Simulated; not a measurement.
Isoelectronic series with 10 electrons, each ion in its NIST ground configuration. All-electron calculation, Dirac Kohn-Sham, LDA (Slater exchange, Perdew-Wang correlation), spin-unpolarised, spherical densities, point nucleus. Program: a radial shooting solver on a logarithmic mesh with Libxc functionals. Total energies (hartree) and mean radii <r> (bohr):

[
 {"ion": "Ne", "configuration": "[Ne]", "E (hartree)": "-128.37490", "2p3/2": "0.9825", "2p1/2": "0.9794"},
 {"ion": "P5+", "configuration": "[Ne]", "E (hartree)": "-334.31840", "2p3/2": "0.4794", "2p1/2": "0.4773"},
 {"ion": "Ca10+", "configuration": "[Ne]", "E (hartree)": "-641.76875", "2p3/2": "0.3220", "2p1/2": "0.3196"},
 {"ion": "Mn15+", "configuration": "[Ne]", "E (hartree)": "-1051.76812", "2p3/2": "0.2428", "2p1/2": "0.2401"},
 {"ion": "Zn20+", "configuration": "[Ne]", "E (hartree)": "-1565.86112", "2p3/2": "0.1949", "2p1/2": "0.1917"},
 {"ion": "Br25+", "configuration": "[Ne]", "E (hartree)": "-2186.04592", "2p3/2": "0.1628", "2p1/2": "0.1591"},
 {"ion": "Zr30+", "configuration": "[Ne]", "E (hartree)": "-2914.80747", "2p3/2": "0.1396", "2p1/2": "0.1355"},
 {"ion": "Rh35+", "configuration": "[Ne]", "E (hartree)": "-3755.17348", "2p3/2": "0.1222", "2p1/2": "0.1176"},
 {"ion": "Sn40+", "configuration": "[Ne]", "E (hartree)": "-4710.78998", "2p3/2": "0.1085", "2p1/2": "0.1035"},
 {"ion": "Cs45+", "configuration": "[Ne]", "E (hartree)": "-5786.0199", "2p3/2": "0.09758", "2p1/2": "0.09202"},
 {"ion": "Nd50+", "configuration": "[Ne]", "E (hartree)": "-6986.0715", "2p3/2": "0.08857", "2p1/2": "0.08249"},
 {"ion": "Tb55+", "configuration": "[Ne]", "E (hartree)": "-8317.1673", "2p3/2": "0.08102", "2p1/2": "0.07441"},
 {"ion": "Yb60+", "configuration": "[Ne]", "E (hartree)": "-9786.7672", "2p3/2": "0.07460", "2p1/2": "0.06745"},
 {"ion": "Re65+", "configuration": "[Ne]", "E (hartree)": "-11403.8700", "2p3/2": "0.06907", "2p1/2": "0.06136"},
 {"ion": "Hg70+", "configuration": "[Ne]", "E (hartree)": "-13179.4270", "2p3/2": "0.06426", "2p1/2": "0.05596"},
 {"ion": "At75+", "configuration": "[Ne]", "E (hartree)": "-15126.9217", "2p3/2": "0.06002", "2p1/2": "0.05111"},
 {"ion": "Th80+", "configuration": "[Ne]", "E (hartree)": "-17263.2076", "2p3/2": "0.05627", "2p1/2": "0.04670"},
 {"ion": "Am85+", "configuration": "[Ne]", "E (hartree)": "-19609.7558", "2p3/2": "0.05291", "2p1/2": "0.04266"},
 {"ion": "Fm90+", "configuration": "[Ne]", "E (hartree)": "-22194.5910", "2p3/2": "0.04989", "2p1/2": "0.03891"},
 {"ion": "Db95+", "configuration": "[Ne]", "E (hartree)": "-25055.4452", "2p3/2": "0.04716", "2p1/2": "0.03539"},
 {"ion": "Ds100+", "configuration": "[Ne]", "E (hartree)": "-28245.2270", "2p3/2": "0.04467", "2p1/2": "0.03203"}
]

Time and hardware: 21 timed runs behind this took 0.03 to 0.04 s of wall time each (median 0.03 s), on one thread (processor not recorded).
